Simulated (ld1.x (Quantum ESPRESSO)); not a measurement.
# Cutoff test, plutonium (Pu), ultrasoft

plutonium, ultrasoft, made with ld1.x (Quantum ESPRESSO) 7.5 (revPBE, scalar-relativistic). Core [Xe] 4f14 5d10, reference 5f6 6s2 6p6 6d0 7s1 7p0 (charge +1). Waves: 6s (bound): rcut 1.95, rcutus 2.60 bohr; 7s (bound): rcut 1.95, rcutus 2.60 bohr; 6p (bound): rcut 2.70, rcutus 3.70 bohr; 7p (bound, empty): rcut 2.70, rcutus 3.70 bohr; 6d (bound, empty): rcut 2.45, rcutus 3.30 bohr; 6d channel at 0.95 Ry: rcut 2.45, rcutus 3.30 bohr; 5f (bound): rcut 1.30, rcutus 1.45 bohr; 5f channel at 4.2 Ry: rcut 1.30, rcutus 1.45 bohr. Local part: all-electron potential smoothed inside 2.75 bohr (lloc = -2). Core correction: Bessel-smoothed model core inside 0.80 bohr. Augmentation charge: PSQ, inside the norm-conserving radii.

The pseudo-atom Hamiltonian at the reference potential is diagonalised in spherical Bessel functions j_l(qr) that vanish at 20 bohr, with q² up to the cutoff. All-electron valence levels (Ry): 6s -4.0545, 7s -0.6463, 6p -2.0984, 7p -0.3680, 6d -0.4927, 5f -0.5920.

Problem. How do the lowest levels (Ry) of each channel move with the cutoff, and are there ghosts?

Solution.

| cutoff (Ry) | s #1 | s #2 | s #3 | p #1 | p #2 | p #3 | d #1 | d #2 | f #1 | f #2 | Σ f·Δε (mRy) |
| --- | --- | --- | --- | --- | --- | --- | --- | --- | --- | --- | --- |
| 8 | -4.0532 | -0.6201 | -0.2043 | -2.0981 | -0.3680 | -0.1260 | -0.4918 | -0.1462 | -0.0867 | 0.0107 | 3062.3 |
| 12 | -4.0541 | -0.6427 | -0.2105 | -2.0983 | -0.3680 | -0.1261 | -0.4926 | -0.1470 | -0.0879 | 0.0079 | 3029.8 |
| 18 | -4.0544 | -0.6461 | -0.2114 | -2.0984 | -0.3680 | -0.1262 | -0.4927 | -0.1470 | -0.0930 | -0.0057 | 2994.8 |
| 25 | -4.0545 | -0.6462 | -0.2115 | -2.0984 | -0.3680 | -0.1262 | -0.4927 | -0.1471 | -0.1981 | -0.0715 | 2364.5 |
| 35 | -4.0545 | -0.6463 | -0.2115 | -2.0984 | -0.3680 | -0.1262 | -0.4927 | -0.1471 | -0.4512 | -0.0803 | 845.5 |
| 45 | -4.0545 | -0.6463 | -0.2115 | -2.0984 | -0.3680 | -0.1262 | -0.4927 | -0.1471 | -0.5535 | -0.0815 | 231.5 |
| 55 | -4.0545 | -0.6463 | -0.2115 | -2.0984 | -0.3680 | -0.1262 | -0.4927 | -0.1471 | -0.5835 | -0.0819 | 51.6 |
| 70 | -4.0545 | -0.6463 | -0.2115 | -2.0984 | -0.3680 | -0.1262 | -0.4927 | -0.1471 | -0.5907 | -0.0821 | 8.2 |
| 90 | -4.0545 | -0.6463 | -0.2115 | -2.0984 | -0.3680 | -0.1262 | -0.4927 | -0.1471 | -0.5914 | -0.0821 | 4.1 |
| 110 | -4.0545 | -0.6463 | -0.2115 | -2.0984 | -0.3680 | -0.1262 | -0.4927 | -0.1471 | -0.5919 | -0.0821 | 1.0 |
| 140 | -4.0545 | -0.6463 | -0.2115 | -2.0984 | -0.3680 | -0.1262 | -0.4927 | -0.1471 | -0.5920 | -0.0821 | 0.5 |
| 400 | -4.0545 | -0.6463 | -0.2115 | -2.0984 | -0.3680 | -0.1262 | -0.4927 | -0.1471 | -0.5921 | -0.0821 | 0.0 |

Result: no extra level below or beside the all-electron valence levels (s, p, d, f tested); 10 mRy is reached at 70 Ry and 1 mRy at 110 Ry.

Cost: the calculation behind this took 4.8 s on one thread (processor not recorded).
